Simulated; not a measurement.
Isoelectronic series with 37 electrons, each ion in its NIST ground configuration. All-electron calculation, Dirac Kohn-Sham, PBE, spin-unpolarised, spherical densities, finite nucleus; open shells fill j = l - 1/2 first; Fermi nuclear charge, rms radius of each element as measured or else 0.836 A^(1/3) + 0.57 fm. Program: a radial shooting solver on a logarithmic mesh with Libxc functionals. Total energies (hartree) and orbital eigenvalues (eV) (* marks an orbital that is empty in some or all of the ions):

| ion | configuration | E (hartree) | 4f7/2* | 4f5/2* | 4d5/2* | 4d3/2 | 4p3/2 | 4p1/2 |
|---|---|---|---|---|---|---|---|---|
| Tl44+ | [Kr] 4d1 | -18994.4999 | -1919.393 | -1929.004 | -2141.688 | -2174.086 | -2357.773 | -2509.509 |
| Pb45+ | [Kr] 4d1 | -19553.7963 | -2002.570 | -2012.907 | -2229.795 | -2264.364 | -2451.869 | -2614.073 |
| Bi46+ | [Kr] 4d1 | -20123.3239 | -2087.443 | -2098.545 | -2319.634 | -2356.483 | -2547.818 | -2721.078 |
| Po47+ | [Kr] 4d1 | -20703.1797 | -2174.010 | -2185.919 | -2411.207 | -2450.447 | -2645.625 | -2830.556 |
| At48+ | [Kr] 4d1 | -21293.7061 | -2262.272 | -2275.028 | -2504.515 | -2546.260 | -2745.295 | -2942.542 |
| Rn49+ | [Kr] 4d1 | -21894.5032 | -2352.229 | -2365.876 | -2599.561 | -2643.930 | -2846.836 | -3057.070 |
| Fr50+ | [Kr] 4d1 | -22506.5117 | -2443.877 | -2458.460 | -2696.341 | -2743.457 | -2950.248 | -3174.181 |
| Ra51+ | [Kr] 4d1 | -23129.5014 | -2537.218 | -2552.782 | -2794.860 | -2844.849 | -3055.539 | -3293.913 |
| Ac52+ | [Kr] 4d1 | -23763.9746 | -2632.249 | -2648.843 | -2895.116 | -2948.109 | -3162.713 | -3416.310 |
| Th53+ | [Kr] 4d1 | -24409.3019 | -2728.974 | -2746.646 | -2997.116 | -3053.247 | -3271.780 | -3541.408 |
| Pa54+ | [Kr] 4d1 | -25067.0005 | -2827.386 | -2846.187 | -3100.852 | -3160.261 | -3382.738 | -3669.263 |
| U55+ | [Kr] 4d1 | -25735.5346 | -2927.492 | -2947.474 | -3206.336 | -3269.166 | -3495.604 | -3799.908 |
| Np56+ | [Kr] 4d1 | -26417.3433 | -3029.282 | -3050.499 | -3313.557 | -3379.954 | -3610.368 | -3933.413 |
| Pu57+ | [Kr] 4d1 | -27110.1400 | -3132.766 | -3155.274 | -3422.530 | -3492.647 | -3727.054 | -4069.805 |
| Am58+ | [Kr] 4d1 | -27816.1766 | -3237.936 | -3261.791 | -3533.244 | -3607.238 | -3845.654 | -4209.160 |
| Cm59+ | [Kr] 4d1 | -28535.6669 | -3344.790 | -3370.051 | -3645.702 | -3723.732 | -3966.174 | -4351.538 |
| Bk60+ | [Kr] 4d1 | -29267.7136 | -3453.334 | -3480.061 | -3759.910 | -3842.144 | -4088.628 | -4496.985 |
| Cf61+ | [Kr] 4d1 | -30012.9136 | -3563.566 | -3591.820 | -3875.869 | -3962.476 | -4213.021 | -4645.568 |
| Es62+ | [Kr] 4d1 | -30771.9303 | -3675.483 | -3705.328 | -3993.577 | -4084.733 | -4339.356 | -4797.360 |
| Fm63+ | [Kr] 4d1 | -31544.6607 | -3789.087 | -3820.588 | -4113.039 | -4208.924 | -4467.643 | -4952.425 |
| Md64+ | [Kr] 4d1 | -32331.9413 | -3904.374 | -3937.599 | -4234.251 | -4335.051 | -4597.884 | -5110.849 |

Run times: 21 timed runs behind this took 0.09 to 0.1 s of wall time each (median 0.09 s), on one thread (processor not recorded).
